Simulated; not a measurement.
All-electron atom: Rn80+ in [He] 2s2 2p2. Calculated with a radial shooting solver on a logarithmic mesh with Libxc functionals: Dirac Kohn-Sham, PBE, spin-unpolarised, spherical densities, point nucleus; open shells are shared between the two j in proportion to 2j + 1.

Normalised radial functions P(r) = r R(r) (large component), r in bohr:

r,2s1/2
0.001227,1.1359
0.001487,1.2839
0.001787,1.4356
0.002165,1.6015
0.002603,1.7632
0.003129,1.9210
0.003791,2.0715
0.004557,2.1888
0.005477,2.2631
0.006637,2.2723
0.007978,2.1901
0.009589,1.9918
0.01162,1.6328
0.01397,1.1220
0.01692,0.4071
0.02034,-0.4366
0.02445,-1.3875
0.02963,-2.4019
0.03561,-3.2704
0.0428,-3.8959
0.05186,-4.1555
0.06234,-3.9617
0.07494,-3.3718
0.0908,-2.4902
0.1091,-1.6055
0.1322,-0.8467
0.159,-0.3730
0.1911,-0.1291

2s1/2: eigenvalue -26627 eV, 1 radial node at r = 0.0186 bohr, <r> = 0.0606 bohr, 90 % of the charge inside 0.0950 bohr.

Time and hardware: the calculation behind this needed 0.05 s (wall time) on one thread (processor not recorded).
